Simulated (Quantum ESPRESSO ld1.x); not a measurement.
Question: Coherent X-ray form factor from a spherical all-electron density. Method: non-relativistic Kohn-Sham, PBE, spin-unpolarised, spherical densities, point nucleus; computed with ld1.x of Quantum ESPRESSO 7.5.

| sin(theta)/lambda (1/angstrom) | f0 (electrons) |
|---|---|
| 0.05 | 82.070 |
| 0.1 | 79.522 |
| 0.15 | 75.933 |
| 0.2 | 71.919 |
| 0.25 | 67.908 |
| 0.3 | 64.097 |
| 0.4 | 57.204 |
| 0.5 | 51.184 |
| 0.6 | 45.997 |
| 0.8 | 37.897 |
| 1 | 31.788 |
| 1.25 | 25.614 |
| 1.5 | 20.840 |
| 2 | 15.298 |

The species is in the configuration that NIST lists as its ground one. Which atom or ion scatters so?

Answer: The radon ion Rn3+, [Hg] 6p3. Extrapolating in s^2 from the first two rows gives f0(0) = 82.9, near the electron count 83; among species with that count, the fall with angle is slower the higher Z, and the table is that of Z = 86; from so few rows the species is fixed only to a neighbour or two.

The run behind this took 0.67 s (wall time) on one thread (processor not recorded).
